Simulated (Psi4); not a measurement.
C$_{3}$H$_{2}$N (SMILES [CH]=CC#N), doublet, at a GFN2-xTB geometry.

Here is a job for Psi4.
```
memory 2 GB

molecule {
0 2
C    -0.11313790   -1.67318767    0.00936735
C     0.54855143   -0.55698381   -0.00507353
C    -0.07279738    0.71679934   -0.00231842
H     0.06167781   -2.72178733    0.01180423
H     1.64421931   -0.48441128   -0.02072222
N    -0.55451343    1.75520450   -0.00041920
}

set {
  basis 6-31g
  reference uks
}

energy('tpss')
print_variables()
```

Problem. What does this run give for the <S^2>, number of basis functions, nuclear repulsion energy, dipole moment?

Solution. 
```
Property                       Result
-------------------------  ----------
<S^2>                           0.768
number of basis functions          40
nuclear repulsion energy   84.0490 Eh
dipole moment                  4.10 D
```

These values belong to the state on which the SCF converged, which isn't shown to be the lowest.

Problem. Roughly what does it cost on one core?

Solution. roughly 21 core-seconds.
